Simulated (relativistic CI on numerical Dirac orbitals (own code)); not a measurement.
**Inner-shell lines of W LI**

These numbers are calculated, not measured: Dirac-Coulomb-Breit CI, separate exchange-only KLI orbitals for each configuration, model QED (radiative potential, 1s self-energy scaled to tabulated hydrogen-like ionisation energies), unscaled Slater integrals (own radial code, finite nucleus).

Configurations in the expansion (outside the closed core 2s2 2p6 3s2 3p6): 1s²3d⁶, 1s3d⁶4p. Levels of other configurations are missing.

The table holds the strongest lines. The upper levels have an inner-shell vacancy. Auger decay, open to those above the ionisation limit, is not computed, and radiative decays to configurations outside the model are missing too. Absolute energies can be off by a few tenths of a per cent, so close lines can change order. LS names give the leading component, which can be well under half, for lower levels too. Brackets number the levels in order of energy.

| λ (Å) | Upper | Lower | A (s⁻¹) | gA (s⁻¹) |
| --- | --- | --- | --- | --- |
| 0.177448 | 1s3d⁶4p ³I°7 [119] | 1s²3d⁶ ¹I6 [21] | 7.41e+14 | 1.11e+16 |
| 0.177152 | 1s3d⁶4p ³G°5 [95] | 1s²3d⁶ ³F4 [1] | 1.50e+15 | 1.65e+16 |
| 0.177151 | 1s3d⁶4p ³F°4 [96] | 1s²3d⁶ ³F4 [1] | 1.49e+15 | 1.34e+16 |
| 0.177142 | 1s3d⁶4p ³G°5 [186] | 1s²3d⁶ ³G5 [8] | 1.17e+15 | 1.28e+16 |
| 0.177142 | 1s3d⁶4p ³I°7 [185] | 1s²3d⁶ ³H6 [7] | 1.45e+15 | 2.17e+16 |
| 0.177141 | 1s3d⁶4p ⁵F°5 [167] | 1s²3d⁶ ⁵D4 [5] | 1.46e+15 | 1.60e+16 |
| 0.17714 | 1s3d⁶4p ³H°6 [188] | 1s²3d⁶ ³G5 [8] | 1.15e+15 | 1.50e+16 |
| 0.177138 | 1s3d⁶4p ³H°5 [234] | 1s²3d⁶ ¹G4 [12] | 1.52e+15 | 1.67e+16 |
| 0.177136 | 1s3d⁶4p ³F°4 [211] | 1s²3d⁶ ³D3 [10] | 1.27e+15 | 1.15e+16 |
| 0.177135 | 1s3d⁶4p ³H°6 [191] | 1s²3d⁶ ³H6 [7] | 1.21e+15 | 1.58e+16 |
| 0.177131 | 1s3d⁶4p ³H°6 [291] | 1s²3d⁶ ³H5 [20] | 9.83e+14 | 1.28e+16 |
| 0.177129 | 1s3d⁶4p ¹K°7 [301] | 1s²3d⁶ ¹I6 [21] | 1.46e+15 | 2.19e+16 |
| 0.177129 | 1s3d⁶4p ³G°5 [282] | 1s²3d⁶ ³H4 [18] | 1.15e+15 | 1.27e+16 |
| 0.177129 | 1s3d⁶4p ³G°5 [347] | 1s²3d⁶ ³F4 [27] | 1.53e+15 | 1.68e+16 |
| 0.177128 | 1s3d⁶4p ³H°5 [296] | 1s²3d⁶ ³H5 [20] | 1.07e+15 | 1.18e+16 |
| 0.177127 | 1s3d⁶4p ¹G°4 [326] | 1s²3d⁶ ¹G4 [24] | 1.41e+15 | 1.27e+16 |
| 0.177125 | 1s3d⁶4p ³H°5 [330] | 1s²3d⁶ ¹G4 [24] | 1.29e+15 | 1.42e+16 |
| 0.177122 | 1s3d⁶4p ³F°4 [350] | 1s²3d⁶ ³F4 [27] | 1.41e+15 | 1.26e+16 |
| 0.177118 | 1s3d⁶4p ³H°5 [375] | 1s²3d⁶ ¹G4 [31] | 1.23e+15 | 1.36e+16 |
| 0.177114 | 1s3d⁶4p ³G°4 [390] | 1s²3d⁶ ³F3 [33] | 1.30e+15 | 1.17e+16 |

The run behind this took 0.54 s of wall time on one thread (processor not recorded).
